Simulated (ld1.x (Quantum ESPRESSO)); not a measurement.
PBE TM dataset for Cs (Z = 55), scalar-relativistic all-electron reference.

Input for ld1.x (Quantum ESPRESSO) 7.5:

```
&input
   title='Cs', zed=55., rel=1, dft='PBE', iswitch=3,
   config='[Xe] 5d0 6s1 6p0',
   nld=3, rlderiv=4.55, eminld=-4.0, emaxld=5.0, deld=0.02
 /
 &inputp
   pseudotype=2, tm=.true., lloc=-2, rcloc=3.05,
   nlcc=.true., rcore=0.95,
   file_pseudopw='Cs.UPF', file_wfcaegen='ae.wfc', file_wfcncgen='nc.wfc', file_beta='beta', file_chi='chi'
 /
3
5S  1  0   2.00   0.00  2.05  2.05  0.0
5P  2  1   6.00   0.00  3.15  3.15  0.0
5D  3  2   0.00   0.00  4.20  4.20  0.0
 &test
   configts(1)='5s2 5p6 5d0 6s1 6p0'
 /
```

Command:

```bash
ld1.x < Cs.in > Cs.out
```

Resulting log (shortened: banner, matrices, multipoles, cross overlaps and the repeated all-electron block are left out):

```
Program LD1 v.7.5
     --------------------------- All-electron run ----------------------------

     Cs
     scalar relativistic calculation

     atomic number is 55.00
     dft =PBE   lsd =0 sic =0 latt =0  beta=0.20 tr2=1.0E-14
     Exchange-correlation= PBE
                           (   1   4   3   4   0   0   0)
     mesh =1251 r(mesh) = 101.25750 a.u. xmin = -7.00 dx = 0.01250
     1 Ry =  13.60569312 eV, c = 137.03599908

     n l     nl                  e(Ry)          e(Ha)          e(eV)
     1 0     1S 1( 2.00)     -2631.2632     -1315.6316    -35800.1590
     2 0     2S 1( 2.00)      -412.7392      -206.3696     -5615.6028
     2 1     2P 1( 6.00)      -370.2338      -185.1169     -5037.2869
     3 0     3S 1( 2.00)       -85.8062       -42.9031     -1167.4532
     3 1     3P 1( 6.00)       -72.1296       -36.0648      -981.3729
     4 0     4S 1( 2.00)       -16.1912        -8.0956      -220.2926
     4 1     4P 1( 6.00)       -11.8194        -5.9097      -160.8113
     3 2     3D 1(10.00)       -52.0614       -26.0307      -708.3317
     5 0     5S 1( 2.00)        -1.9647        -0.9824       -26.7316
     5 1     5P 1( 6.00)        -0.9935        -0.4968       -13.5178
     4 2     4D 1(10.00)        -5.4572        -2.7286       -74.2490
     5 2     5D 1( 0.00)        -0.0282        -0.0141        -0.3837
     6 0     6S 1( 1.00)        -0.1533        -0.0767        -2.0862
     6 1     6P 1( 0.00)        -0.0543        -0.0271        -0.7384

     final scf error:  6.5E-15 reached in  27 iterations

     Etot =  -15573.867606 Ry,   -7786.933803 Ha, -211893.263387 eV

     Ekin =   16409.340735 Ry,    8204.670368 Ha,  223260.454391 eV
     Encl =  -37688.139950 Ry,  -18844.069975 Ha, -512773.266540 eV
     Eh   =    6088.920038 Ry,    3044.460019 Ha,   82843.977482 eV
     Exc  =    -383.988428 Ry,    -191.994214 Ha,   -5224.428720 eV

     normalization and overlap integrals

     s(1S/1S) =  1.000000  <r> =   0.0261  <r2> =    0.0009  r(max) =   0.0169
     s(2S/2S) =  1.000000  <r> =   0.1121  <r2> =    0.0148  r(max) =   0.0947
     s(2P/2P) =  1.000000  <r> =   0.0982  <r2> =    0.0118  r(max) =   0.0765
     s(3S/3S) =  1.000000  <r> =   0.2990  <r2> =    0.1022  r(max) =   0.2739
     s(3P/3P) =  1.000000  <r> =   0.2970  <r2> =    0.1023  r(max) =   0.2672
     s(4S/4S) =  1.000000  <r> =   0.6947  <r2> =    0.5447  r(max) =   0.6409
     s(4P/4P) =  1.000000  <r> =   0.7394  <r2> =    0.6221  r(max) =   0.6738
     s(3D/3D) =  1.000000  <r> =   0.2736  <r2> =    0.0884  r(max) =   0.2215
     s(5S/5S) =  1.000000  <r> =   1.7413  <r2> =    3.4190  r(max) =   1.5375
     s(5P/5P) =  1.000000  <r> =   2.0872  <r2> =    4.9775  r(max) =   1.7863
     s(4D/4D) =  1.000000  <r> =   0.8366  <r2> =    0.8151  r(max) =   0.7172
     s(5D/5D) =  1.000000  <r> =   6.2222  <r2> =   50.4685  r(max) =   3.5084
     s(6S/6S) =  1.000000  <r> =   5.6889  <r2> =   36.9488  r(max) =   4.7954
     s(6P/6P) =  1.000000  <r> =   8.0986  <r2> =   75.1784  r(max) =   6.7205

     ------------------------ End of All-electron run ------------------------

     --------------------- Generating NC pseudopotential ---------------------

      Generating local potential from pseudized AE potential:
      Matching radius rcloc =   3.0500
      Enforcing V''(0)=0 (lloc=-2)

      Local pseudo, rcloc= 3.058 Estimated cut-off energy=     3.53 Ry

      Computing core charge for nlcc:

       r > 0.96 : true rho core
       r < 0.96 : rho core = a sin(br)/r    a=  33.45  b=   2.68

      Integrated core pseudo-charge :  18.03

      Wfc   5S  rcut= 2.050  Using Troullier-Martins method

      Wfc   5P  rcut= 3.135  Using Troullier-Martins method

      Wfc   5D  rcut= 4.232  Using Troullier-Martins method

     ------------------- End of pseudopotential generation -------------------

     Computing logarithmic derivative in   4.53324
     Computing logarithmic derivative in   4.53324
     Computing the partial wave expansion
     R is outside the sphere for l=    0 j= 0.00
     R is outside the sphere for l=    1 j= 0.00
     R is outside the sphere for l=    2 j= 0.00

     ---------------------- Testing the pseudopotential ----------------------

     Cs
     scalar relativistic calculation

     atomic number is 55.00   valence charge is  9.00
     dft =PBE   lsd =0 sic =0 latt =0  beta=0.20 tr2=1.0E-14
     mesh =1251 r(mesh) = 101.25750 xmin = -7.00 dx = 0.01250

     n l     nl             e AE (Ry)        e PS (Ry)    De AE-PS (Ry)
     1 0     5S   1( 2.00)       -1.96474       -1.96474        0.00001
     2 1     5P   1( 6.00)       -0.99354       -0.99354        0.00000
     3 2     5D   1( 0.00)       -0.02820       -0.02820       -0.00000
     2 0     6S   1( 1.00)       -0.15333       -0.15915        0.00582  !
     3 1     6P   1( 0.00)       -0.05427       -0.05423       -0.00004

     eps = 6.6E-15  iter = 16

     Etot =  -15573.867606 Ry,   -7786.933803 Ha, -211893.263387 eV
     Etotps =   -79.008696 Ry,     -39.504348 Ha,   -1074.968071 eV

     Ekin =       9.924522 Ry,       4.962261 Ha,     135.030005 eV
     Encl =     -69.472880 Ry,     -34.736440 Ha,    -945.226685 eV
     Ehrt =      32.520083 Ry,      16.260042 Ha,     442.458273 eV
     Ecxc =     -46.048581 Ry,     -23.024291 Ha,    -626.522864 eV
     (Ecc =     -37.797458 Ry,     -18.898729 Ha,    -514.260616 eV)
     Epseu=      -5.931840 Ry,      -2.965920 Ha,     -80.706800 eV

     ---------------------- End of pseudopotential test ----------------------
```

ld1.x takes every shell without a wave as core, so the model core holds the 6s electrons as well and exchange and correlation see them twice. This cancels in the reference configuration, but the file is broken for other ones, and its errors say nothing about a proper core correction.

Generation and configuration tests took about 1.4 s on one core of a shared server CPU.

Transferability test of the new file with ld1.x, input:

```
&input
   title='Cs', zed=55., rel=1, dft='PBE', iswitch=2,
   config='[Xe] 5d0 6s1 6p0'
 /
 &test
   file_pseudo='Cs.UPF', nconf=8,
   configts(1)='5s2 5p6 5d0 6s1 6p0',
   configts(2)='5s2 5p6 5d0 6s0 6p0',
   configts(3)='5s2 5p6 5d0 6s0.5 6p0',
   configts(4)='5s2 5p6 5d0 6s0 6p1',
   configts(5)='5s2 5p6 5d0.5 6s0.5 6p0',
   configts(6)='5s2 5p5 5d0 6s1 6p0',
   configts(7)='5s2 5p6 5d1 6s0 6p0',
   configts(8)='5s1 5p6 5d0 6s1 6p0'
 /
```

```bash
ld1.x < Cs.test.in > Cs.test.out
```

Pseudopotential blocks of its output, shortened (energy terms left out):

```
     ---------------------- Testing the pseudopotential ----------------------

     n l     nl             e AE (Ry)        e PS (Ry)    De AE-PS (Ry)
     1 0     5S   1( 2.00)       -1.96474       -1.96474        0.00001
     2 1     5P   1( 6.00)       -0.99354       -0.99354        0.00000
     3 2     5D   1( 0.00)       -0.02820       -0.02820       -0.00000
     2 0     6S   1( 1.00)       -0.15333       -0.15915        0.00582  !
     3 1     6P   1( 0.00)       -0.05427       -0.05423       -0.00004

     eps = 4.2E-15  iter = 16

     Etot =  -15573.867606 Ry,   -7786.933803 Ha, -211893.263388 eV
     Etotps =   -79.008696 Ry,     -39.504348 Ha,   -1074.968066 eV

     ---------------------- End of pseudopotential test ----------------------

          ---------------------- Testing the pseudopotential ----------------------

     n l     nl             e AE (Ry)        e PS (Ry)    De AE-PS (Ry)
     1 0     5S   1( 2.00)       -2.34740       -2.36284        0.01544  !
     2 1     5P   1( 6.00)       -1.37222       -1.38680        0.01457  !
     3 2     5D   1( 0.00)       -0.32319       -0.34501        0.02182  !
     2 0     6S   1( 0.00)       -0.41445       -0.45666        0.04221  !
     3 1     6P   1( 0.00)       -0.25144       -0.30121        0.04977  !

     eps = 2.5E-15  iter =  9

     Etot =  -15573.583621 Ry,   -7786.791811 Ha, -211889.399574 eV
     Etotps =   -78.705708 Ry,     -39.352854 Ha,   -1070.845713 eV
     dEtot_ae =       0.283985 Ry
     dEtot_ps =       0.302987 Ry,   Delta E=      -0.019002 Ry

     ---------------------- End of pseudopotential test ----------------------

          ---------------------- Testing the pseudopotential ----------------------

     n l     nl             e AE (Ry)        e PS (Ry)    De AE-PS (Ry)
     1 0     5S   1( 2.00)       -2.14318       -2.15101        0.00783  !
     2 1     5P   1( 6.00)       -1.17062       -1.17804        0.00743  !
     3 2     5D   1( 0.00)       -0.16437       -0.17363        0.00926  !
     2 0     6S   1( 0.50)       -0.28179       -0.30057        0.01879  !
     3 1     6P   1( 0.00)       -0.15685       -0.17022        0.01337  !

     eps = 8.0E-15  iter = 17

     Etot =  -15573.759516 Ry,   -7786.879758 Ha, -211891.792741 eV
     Etotps =   -78.894433 Ry,     -39.447216 Ha,   -1073.413440 eV
     dEtot_ae =       0.108090 Ry
     dEtot_ps =       0.114263 Ry,   Delta E=      -0.006172 Ry

     ---------------------- End of pseudopotential test ----------------------

          ---------------------- Testing the pseudopotential ----------------------

     n l     nl             e AE (Ry)        e PS (Ry)    De AE-PS (Ry)
     1 0     5S   1( 2.00)       -2.05745       -2.06310        0.00565  !
     2 1     5P   1( 6.00)       -1.08389       -1.08855        0.00466
     3 2     5D   1( 0.00)       -0.08136       -0.08188        0.00052
     2 0     6S   1( 0.00)       -0.19841       -0.20702        0.00861  !
     3 1     6P   1( 1.00)       -0.09521       -0.09138       -0.00384

     eps = 2.8E-16  iter = 12

     Etot =  -15573.766826 Ry,   -7786.883413 Ha, -211891.892202 eV
     Etotps =   -78.898457 Ry,     -39.449228 Ha,   -1073.468189 eV
     dEtot_ae =       0.100780 Ry
     dEtot_ps =       0.110239 Ry,   Delta E=      -0.009459 Ry

     ---------------------- End of pseudopotential test ----------------------

          ---------------------- Testing the pseudopotential ----------------------

     n l     nl             e AE (Ry)        e PS (Ry)    De AE-PS (Ry)
     1 0     5S   1( 2.00)       -1.96788       -1.97050        0.00262
     2 1     5P   1( 6.00)       -0.99774       -0.99968        0.00194
     3 2     5D   1( 0.50)       -0.03437       -0.03488        0.00051
     2 0     6S   1( 0.50)       -0.15736       -0.16495        0.00759  !
     3 1     6P   1( 0.00)       -0.06101       -0.06120        0.00019

     eps = 5.7E-15  iter = 18

     Etot =  -15573.805662 Ry,   -7786.902831 Ha, -211892.420588 eV
     Etotps =   -78.943466 Ry,     -39.471733 Ha,   -1074.080575 eV
     dEtot_ae =       0.061945 Ry
     dEtot_ps =       0.065229 Ry,   Delta E=      -0.003285 Ry

     ---------------------- End of pseudopotential test ----------------------

          ---------------------- Testing the pseudopotential ----------------------

     n l     nl             e AE (Ry)        e PS (Ry)    De AE-PS (Ry)
     1 0     5S   1( 2.00)       -2.66063       -2.65057       -0.01006  !
     2 1     5P   1( 5.00)       -1.64993       -1.64365       -0.00627  !
     3 2     5D   1( 0.00)       -0.49502       -0.49045       -0.00456
     2 0     6S   1( 1.00)       -0.54009       -0.56191        0.02182  !
     3 1     6P   1( 0.00)       -0.35818       -0.36312        0.00494

     eps = 1.5E-15  iter = 12

     Etot =  -15572.554573 Ry,   -7786.277286 Ha, -211875.398656 eV
     Etotps =   -77.697550 Ry,     -38.848775 Ha,   -1057.129020 eV
     dEtot_ae =       1.313034 Ry
     dEtot_ps =       1.311146 Ry,   Delta E=       0.001888 Ry

     ---------------------- End of pseudopotential test ----------------------

          ---------------------- Testing the pseudopotential ----------------------

     n l     nl             e AE (Ry)        e PS (Ry)    De AE-PS (Ry)
     1 0     5S   1( 2.00)       -1.97519       -1.97672        0.00153
     2 1     5P   1( 6.00)       -1.00592       -1.00622        0.00030
     3 2     5D   1( 1.00)       -0.04236       -0.04122       -0.00114
     2 0     6S   1( 0.00)       -0.16297       -0.17056        0.00759  !
     3 1     6P   1( 0.00)       -0.06929       -0.06769       -0.00160

     eps = 4.3E-15  iter = 15

     Etot =  -15573.744747 Ry,   -7786.872374 Ha, -211891.591804 eV
     Etotps =   -78.878605 Ry,     -39.439303 Ha,   -1073.198094 eV
     dEtot_ae =       0.122859 Ry
     dEtot_ps =       0.130090 Ry,   Delta E=      -0.007231 Ry

     ---------------------- End of pseudopotential test ----------------------

          ---------------------- Testing the pseudopotential ----------------------

     n l     nl             e AE (Ry)        e PS (Ry)    De AE-PS (Ry)
     1 0     5S   1( 1.00)       -2.71067       -2.69322       -0.01745  !
     2 1     5P   1( 6.00)       -1.69013       -1.67895       -0.01117  !
     3 2     5D   1( 0.00)       -0.51152       -0.50308       -0.00844  !
     2 0     6S   1( 1.00)       -0.54515       -0.56916        0.02401  !
     3 1     6P   1( 0.00)       -0.36024       -0.36427        0.00403

     eps = 1.7E-15  iter = 12

     Etot =  -15571.538964 Ry,   -7785.769482 Ha, -211861.580603 eV
     Etotps =   -76.686937 Ry,     -38.343468 Ha,   -1043.378925 eV
     dEtot_ae =       2.328642 Ry
     dEtot_ps =       2.321759 Ry,   Delta E=       0.006883 Ry

     ---------------------- End of pseudopotential test ----------------------
```
